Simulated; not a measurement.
Species: Br+. Configuration: [Ar] 3d10 4s2 4p4 (the NIST ground configuration).

Calculated with a radial shooting solver on a logarithmic mesh with Libxc functionals: Dirac Kohn-Sham, PBEsol, spin-unpolarised, spherical densities, finite nucleus; open shells are shared between the two j in proportion to 2j + 1; Fermi nuclear charge, rms radius 4.1629 fm.

Energy parts (eV):
part                       energy
total                  -70868.935
kinetic                 72663.834
electron-nucleus      -170855.204
Hartree                 29774.696
exchange-correlation    -2452.261

Orbitals (lengths in bohr, moments of r in powers of bohr):
orbital,occ.,eigenvalue (eV),<1/r>,<r>
1s1/2,2,-13314.50,35.64,0.04277
2s1/2,2,-1742.243,7.950,0.1894
2p1/2,2,-1570.437,7.920,0.1628
2p3/2,4,-1522.989,7.660,0.1667
3s1/2,2,-248.7480,2.604,0.5517
3p1/2,2,-189.0294,2.488,0.5572
3p3/2,4,-182.1931,2.425,0.5677
3d3/2,4,-78.5321,2.163,0.5877
3d5/2,6,-77.4456,2.147,0.5918
4s1/2,2,-30.3947,0.8148,1.633
4p1/2,1.33333,-17.8611,0.6807,1.934
4p3/2,2.66667,-17.2866,0.6662,1.971

The highest occupied level is 4p3/2 at -17.287 eV. The density falls to 0.001 e/bohr^3 at r = 3.82 bohr. For comparison, the ionisation energy in NIST's Atomic Spectra Database is 21.591 eV (measured). In exact Kohn-Sham theory the highest level is minus the ionisation energy, but local and semilocal functionals leave it too shallow, through self-interaction and a potential that decays too fast; potentials with the right tail come closer. The electron density at the nucleus is 4.429e+04 e/bohr^3. Summed over all electrons, <r^2> = 31.41 bohr^2, which gives a Langevin (diamagnetic) susceptibility term of -24.9 x 10^-6 cm^3/mol.

Beside tabulated values, note that spin-unpolarised runs miss the spin-polarisation part of the exchange energy of open shells.

The run behind this took 0.13 s (wall time) on one thread (processor not recorded).
